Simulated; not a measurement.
All-electron atom: Po in [Xe] 4f13 5d10 6s2 6p5 (not the ground configuration). Method: Dirac Kohn-Sham, PBE, spin-unpolarised, spherical densities, point nucleus; open shells fill j = l - 1/2 first; computed with a radial shooting solver on a logarithmic mesh with Libxc functionals.

Unscreened Slater integrals over Kohn-Sham orbitals (cm^-1). Large and small components are both included.

F0(6p3/2,6p3/2): 71431
F2(6p3/2,6p3/2): 37997
F0(6p3/2,6p1/2): 76263
G2(6p3/2,6p1/2): 39115
F0(6p3/2,6s1/2): 81660
G1(6p3/2,6s1/2): 46343
F0(6p3/2,5d5/2): 89849
F2(6p3/2,5d5/2): 25905
G1(6p3/2,5d5/2): 8346.7
G3(6p3/2,5d5/2): 7409.6
F0(6p1/2,6p1/2): 82474
F0(6p1/2,6s1/2): 89744
G1(6p1/2,6s1/2): 59242
F0(6p1/2,5d5/2): 101750
G3(6p1/2,5d5/2): 12025
F0(6s1/2,6s1/2): 99743
F0(6s1/2,5d5/2): 118590
G2(6s1/2,5d5/2): 23123
F0(5d5/2,5d5/2): 172490
F2(5d5/2,5d5/2): 90741
F4(5d5/2,5d5/2): 61053

The run behind this took 0.27 s of wall time on one thread (processor not recorded).
